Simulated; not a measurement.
Program: an electronic-structure code. Geometries: PBE0-D4/def2-TZVP. ΔE: electronic, gas phase. CBS: MP2 limit from def2 TZ/QZ plus the TZ coupled-cluster correction, frozen cores. This one scheme is used for every species. DFT in def2-TZVPP. B3LYP here is the variant with VWN-RPA as its local correlation; programs differ in this. Elements past krypton have def2 core potentials. For I outer-core shells are correlated without core-valence functions, which leaves a few kJ/mol of doubt a bond. Each species was taken in one conformer, which may not be the lowest.

Consider the ligand exchange at the Si–S bond: `C=CS[Si](Cl)(Cl)Cl` + HI → `Cl[Si](Cl)(Cl)I` + `C=CS`.

```tsv
level	ΔE (kJ/mol)	difference from CCSD(T)/CBS
PBE-D4	-16.8	4.1
PBE0-D4	-18.1	2.8
B3LYP-D4	-15.3	5.6
ωB97X-V	-17.7	3.2
PBE0	-24.0	-3.1
MP2/def2-TZVPP	-17.8	3.1
CCSD/def2-TZVPP	-16.0	4.9
CCSD(T)/def2-TZVPP	-13.3	7.6
MP2/def2-QZVPP	-22.6	-1.7
SCS-MP2/def2-QZVPP	-22.9	-2.0
CCSD(T)/CBS	-20.9	0
```

Largest T1 diagnostic among the species: 0.012.

The D4 term adds +9.7 kJ/mol with B3LYP and +5.9 kJ/mol with PBE0; it sums over pairs of atoms, weighted by their polarisabilities, and B3LYP, whose exchange is more repulsive, gets the larger term. In def2-TZVPP, CCSD(T) changes the Hartree–Fock value by +15.0 kJ/mol (the triples alone add +2.7 kJ/mol) and MP2 changes it by +10.5 kJ/mol.

CCSD(T)/CBS has its own doubt, a few kJ/mol and more with outer-core shells, so smaller differences from it don't rank the levels.

Wall-clock times of runs on species here (2 to 10 atoms): PBE-D4/def2-TZVPP single point (4 runs), 0.4 to 6.5 s each on 2 to 4 threads, plus one NVIDIA H100 GPU for one of the runs; CCSD(T)/def2-QZVPP single point (2 runs), 2.6 s to 5.6 min each on 2 to 4 threads. They ran on various AMD EPYC and Intel Xeon processors (where recorded). Some hosts and some GPUs were shared with other jobs. The program was a development build.
